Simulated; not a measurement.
Program: an electronic-structure code.

Input:

```yaml
crystal:
  lattice:
    - [7.398, 0.0, 0.0]
    - [-3.699, 6.406856, 0.0]
    - [0.0, 0.0, 11.0]
  atoms:
    - { symbol: C, position: [-0.0028637, 0.0012609, 0.08961586] }
    - { symbol: C, position: [0.22013937, 0.12065024, 0.11567654] }
    - { symbol: C, position: [0.00342927, 0.33726936, 0.08331971] }
    - { symbol: C, position: [0.22614966, 0.4492631, 0.08257243] }
    - { symbol: C, position: [0.00366394, 0.66984989, 0.08477785] }
    - { symbol: C, position: [0.22268127, 0.77569847, 0.08923706] }
    - { symbol: C, position: [0.34208262, -0.00131924, 0.11503035] }
    - { symbol: C, position: [0.56498513, 0.11803176, 0.08916193] }
    - { symbol: C, position: [0.33946331, 0.34358458, 0.08949983] }
    - { symbol: C, position: [0.55842289, 0.44943686, 0.08482546] }
    - { symbol: C, position: [0.33600412, 0.67000514, 0.08241161] }
    - { symbol: C, position: [0.55866704, 0.782043, 0.08316724] }
    - { symbol: C, position: [0.67071064, 0.00476065, 0.08244495] }
    - { symbol: C, position: [0.89144707, 0.11460936, 0.08258208] }
    - { symbol: C, position: [0.670853, 0.33704038, 0.08479424] }
    - { symbol: C, position: [0.89268328, 0.44805422, 0.08205228] }
    - { symbol: C, position: [0.66946099, 0.67128372, 0.08198297] }
    - { symbol: C, position: [0.89128166, 0.78230635, 0.08486146] }
    - { symbol: Si, position: [0.28150532, 0.05889984, 0.26913764] }
    - { symbol: F, position: [0.10877478, -0.11594374, 0.35249408] }
    - { symbol: F, position: [0.45584434, 0.23131235, 0.35290012] }
basis:
  ecutwfc: 420.0
kpoints:
  mp_grid: { grid: [2, 2, 1] }
hamiltonian:
  xc: pbesol
  pseudopotentials: { kind: paw, paw: { folder: soft_1 } }
scf:
  occupations: { method: gaussian, width: 0.05 }
  lower_state_search: "off"
  max_iter: 97
neb:
  images: 7
  f_tol: 0.05
  initial_path: idpp
  max_iterations: 8
  spring: 10.0
  final_atoms:
    - { symbol: C, position: [-0.0026462, -7.967e-05, 0.07666375] }
    - { symbol: C, position: [0.21808296, 0.11052431, 0.07692214] }
    - { symbol: C, position: [-0.00466274, 0.33298529, 0.07646571] }
    - { symbol: C, position: [0.22014564, 0.44538381, 0.0763944] }
    - { symbol: C, position: [-0.00282897, 0.66821542, 0.07670576] }
    - { symbol: C, position: [0.21825054, 0.77851763, 0.07692487] }
    - { symbol: C, position: [0.32890927, -0.00022099, 0.07782127] }
    - { symbol: C, position: [0.55394001, 0.11228437, 0.07674991] }
    - { symbol: C, position: [0.33073821, 0.33524894, 0.07645444] }
    - { symbol: C, position: [0.55173416, 0.44570011, 0.0766045] }
    - { symbol: C, position: [0.33090904, 0.6664417, 0.07641473] }
    - { symbol: C, position: [0.55155424, 0.77681925, 0.07657152] }
    - { symbol: C, position: [0.66402935, 0.00167954, 0.07662954] }
    - { symbol: C, position: [0.88499672, 0.11234167, 0.07648717] }
    - { symbol: C, position: [0.66421293, 0.33331296, 0.0766408] }
    - { symbol: C, position: [0.88483261, 0.44343935, 0.07650433] }
    - { symbol: C, position: [0.66201061, 0.66633148, 0.07662953] }
    - { symbol: C, position: [0.88682533, 0.7787323, 0.07677645] }
    - { symbol: Si, position: [0.25754937, -0.03802505, 0.34802381] }
    - { symbol: F, position: [0.4152894, -0.12902254, 0.36120813] }
  order_check: true
```

Run as:

```bash
$ dft run input.yaml --threads 1 --pin off --max-ram 3072MiB --backend cpu --events-out ev --progress --plain --runs-dir out
```

Task: What happens when this is run?

Result: The input was rejected before any iteration.

```
Error: invalid value for `neb.final_atoms`: lists 20 atoms but crystal.atoms has 21 — the final endpoint must contain the same atoms in the same order
```

Run time: the PBEsol path search behind this (21 atoms in its input) lasted 0.03 s of wall time on one thread of Arm Neoverse V1. The host was shared with other jobs. The program was a development build.
